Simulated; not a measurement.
Computed with an electronic-structure code on PBE0-D4/def2-TZVP structures; ΔE is electronic, products minus reactants. CCSD(T)/CBS is the MP2 limit (def2-TZVPP, def2-QZVPP) plus CCSD(T) − MP2 in def2-TZVPP, frozen cores. DFT in def2-TZVPP. B3LYP here is the variant with VWN-RPA as its local correlation; programs differ in this. HSE06 is defined as in plane-wave codes. For Ge outer-core shells are correlated without core-valence functions, which leaves a few kJ/mol of doubt a bond. Scalar relativity is left out up to krypton. Each species was taken in one conformer, which may not be the lowest.

`FB[CH2][GeH3]` + `[NH2][GeH2][OH]` → `[NH2][GeH2][O]BF` + `[CH3][GeH3]`  (ligand exchange at a B–C bond)

| level | ΔE (kJ/mol) | difference from CCSD(T)/CBS |
| --- | --- | --- |
| LDA (SPW92) | -142.6 | -1.3 |
| revPBE-D4 | -135.5 | 5.8 |
| BLYP-D4 | -145.5 | -4.2 |
| r2SCAN-D4 | -144.1 | -2.8 |
| B97M-V | -146.2 | -4.9 |
| PBE0-D4 | -140.0 | 1.3 |
| B3LYP-D4 | -147.4 | -6.1 |
| r2SCANh-D4 | -144.5 | -3.2 |
| HSE06-D4 | -139.9 | 1.4 |
| BHLYP-D4 | -151.1 | -9.8 |
| CAM-B3LYP-D4 | -151.2 | -9.9 |
| ωB97X-V | -144.5 | -3.2 |
| ωB97M-V | -145.1 | -3.8 |
| B2PLYP | -148.8 | -7.5 |
| PBE-QIDH | -143.8 | -2.5 |
| PBE | -138.5 | 2.8 |
| revPBE | -137.0 | 4.3 |
| BLYP | -147.0 | -5.7 |
| r2SCAN | -144.1 | -2.8 |
| PBE0 | -140.5 | 0.8 |
| B3LYP | -148.4 | -7.1 |
| r2SCANh | -144.5 | -3.2 |
| r2SCAN0 | -145.1 | -3.8 |
| HSE06 | -140.3 | 1.0 |
| CAM-B3LYP | -151.6 | -10.3 |
| LC-ωPBE | -143.6 | -2.3 |
| RPA@PBE/def2-TZVPP | -144.5 | -3.2 |
| CCSD/def2-SVP | -164.5 | -23.2 |
| CCSD(T)/def2-SVP | -164.7 | -23.4 |
| HF/def2-TZVPP | -156.8 | -15.5 |
| MP2/def2-TZVPP | -145.6 | -4.3 |
| SCS-MP2/def2-TZVPP | -147.5 | -6.2 |
| CCSD/def2-TZVPP | -146.9 | -5.6 |
| CCSD(T)/def2-TZVPP | -146.2 | -4.9 |
| HF/def2-QZVPP | -156.9 | -15.6 |
| MP2/def2-QZVPP | -142.9 | -1.6 |
| SCS-MP2/def2-QZVPP | -145.1 | -3.8 |
| HF/CBS(def2) | -156.9 | -15.6 |
| MP2/CBS(def2) | -140.8 | 0.5 |
| CCSD/CBS(def2) | -142.1 | -0.8 |
| CCSD(T)/CBS | -141.3 | 0 |

Largest T1 diagnostic among the species: 0.013.

From BLYP to BHLYP (50 % exact exchange), in def2-TZVPP and without D4, ΔE moves by −4.9 kJ/mol. Leaving LDA and LC-ωPBE aside and taking each functional with its dispersion term where it has one, the values spread over 15.7 kJ/mol, from CAM-B3LYP-D4 to revPBE-D4. LDA lies −4.1 kJ/mol from PBE without D4.

CCSD(T)/CBS has its own doubt, a few kJ/mol and more with outer-core shells, so smaller differences from it don't rank the levels.

Wall times of runs on species here (8 to 10 atoms): revPBE-D4/def2-TZVPP single point (4 runs), 1.8 to 2.6 s each; PBE0-D4/def2-TZVPP single point (4 runs), 2.5 to 3.7 s each; CAM-B3LYP-D4/def2-TZVPP single point (4 runs), 3 to 3.8 s each; CCSD(T)/def2-SVP single point (4 runs), 2.9 to 8.5 s each; wB97M-V/def2-TZVPP single point (4 runs), 7.5 to 12 s each; PBE0-D4/def2-TZVP vibrational analysis (4 runs), 84 s to 2.4 min each. They ran on 2 to 4 threads of various AMD EPYC and Arm Neoverse processors (where recorded). Some hosts were shared, and the program was a development build.
